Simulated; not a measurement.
Task: Name a neutral molecule of C, F, Se, Si and H with HOMO–LUMO gap (ωB97M-V/def2-TZVPP) between 9.95 and 10.25 eV and HOMO energy (PBE/def2-TZVPP) between -5.90 and -5.60 eV (PBE0-D4/def2-TZVP geometry).

Result: `CC1(F)[SiH2][Se]1` (10.03 eV, -5.81 eV); `FC1([SeH])C[SiH2]1` (10.14 eV, -5.68 eV); `C=C([SeH])[SiH2]F` (10.12 eV, -5.74 eV). Other molecules can fit too; these were computed, each in one conformer that needn't be the lowest.

Wall time of a run on species here: PBE0-D4/def2-TZVP vibrational analysis, 3.4 min. It ran on 4 threads (processor not recorded). Development build of the program.
